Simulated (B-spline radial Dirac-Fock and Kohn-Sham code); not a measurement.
# Cross section and asymmetry of the 6d3/2 subshell of Rf

System: the free rutherfordium atom in the configuration [Rn] 5f14 6d2 7s2 (predicted ground configuration). The computed 6d3/2 threshold is 4.85 eV; without correlation, outer thresholds are uncertain by 1 to 2 eV. With an open shell the threshold is an average over the terms of the final ion.

Input of the calculation (task.json; shells as n, l, electrons):

```json
{"items": [{
  "Z": 104,
  "q": 0,
  "cfg": [[1, 0, 2], [2, 0, 2], [2, 1, 6], [3, 0, 2], [3, 1, 6], [3, 2, 10], [4, 0, 2], [4, 1, 6], [4, 2, 10], [4, 3, 14], [5, 0, 2], [5, 1, 6], [5, 2, 10], [5, 3, 14], [6, 0, 2], [6, 1, 6], [6, 2, 2], [7, 0, 2]],
  "A": 267,
  "rrms": 5.9532,
  "do": ["binding", "quiet", "photo", "scan"],
  "hv": [21.22, 40.81, 60, 80, 100, 150, 200, 300, 400, 600, 800, 1000, 1253.6, 1486.9, 2000, 2984.4, 4000, 5414.7, 6000, 8047.8, 9251.7, 12000, 15000, 17479.3, 22162.9, 30000, 40000, 59318.2, 80000, 100000, 150000, 200000]
}]}
```

Command: `python xray_run.py task.json out`

These are calculated numbers from a B-spline atomic structure program; the model is Dirac-Hartree-Slater photoionisation with all multipoles and Dirac-Fock thresholds. Interchannel coupling and autoionising resonances are not included, so magnitudes near threshold are approximate.

| kinetic energy (eV) | σ (Mb) | β |
| --- | --- | --- |
| 1.5 | 3.20 | 0.62 |
| 2.3 | 3.78 | 0.44 |
| 3.7 | 4.52 | 0.34 |
| 5.7 | 5.31 | 0.32 |
| 9.0 | 5.69 | 0.37 |
| 14.0 | 4.72 | 0.47 |
| 21.9 | 2.53 | 0.60 |
| 34.2 | 0.944 | 0.76 |
| 53.5 | 0.299 | 1.04 |
| 83.7 | 0.0845 | 1.46 |
| 130.9 | 0.0192 | 1.87 |
| 204.6 | 0.00365 | 1.23 |
| 319.9 | 0.00178 | -0.63 |

The cross section shows no minimum in this range. Its largest value, 5.69 Mb, lies 9 eV above threshold, delayed by the centrifugal barrier of the l+1 channel. β ranges from -0.73 (at 400.0 eV) to 1.87.
